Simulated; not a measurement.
Coulomb parameter of the 5f shell of the protactinium ion Pa+ in the model configuration [Rn] 5f3 7s1, as a second difference U = [E(n + 0.5) + E(n - 0.5) - 2 E(n)] / (0.5)^2 with all orbitals relaxed. "Bare": the charge of the atom changes with n. "Screened": the 7s shell takes up the change at fixed total charge, which measures U(5f,5f) + U(7s,7s) - 2 U(5f,7s). Calculated with a radial shooting solver on a logarithmic mesh with Libxc functionals: scalar-relativistic Kohn-Sham, PBE, spin-unpolarised, spherical densities, finite nucleus; Fermi nuclear charge, rms radius 5.6995 fm.

| case | configuration | E - E(n) (eV) |
|---|---|---|
| start | [Rn] 5f3 7s1 | 0.000 |
| bare +0.5 | [Rn] 5f3.5 7s1 | -1.828 |
| bare -0.5 | [Rn] 5f2.5 7s1 | 4.134 |
| screened +0.5 | [Rn] 5f3.5 7s0.5 | 1.627 |
| screened -0.5 | [Rn] 5f2.5 7s1.5 | -1.095 |

U(bare) = 9.225 eV, U(screened by 7s) = 2.125 eV, against the Slater integral F0(5f,5f) = 14.751 eV with frozen orbitals.

Run times: 5 timed runs behind this took 0.13 to 0.17 s of wall time each (median 0.15 s), on one thread (processor not recorded).
